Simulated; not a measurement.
Harmonic frequencies (cm⁻¹) at PBE0-D4/def2-TZVP from the program: 27, 60, 76, 250, 315, 375, 381, 497, 644, 686, 690, 726, 739, 751, 840, 881, 903, 927, 1931, 1932, 1936, 2200, 2205, 2626.

Each molecule was computed in one conformer, which needn't be the lowest.

Question: Which molecule is it?
A. `BC=NB`
B. `F[BH][SnH2][SiH3]`
C. `F[SiH2][BH][SnH3]`
D. `O[SiH2][BH][GeH3]`

Answer: C.

Wall times of runs on species here: PBE0-D4/def2-TZVP vibrational analysis (4 runs), 92 s to 2.2 min each. They ran on 2 to 4 threads of various AMD EPYC, Arm Neoverse and Intel Xeon processors. Shared hosts; development build.
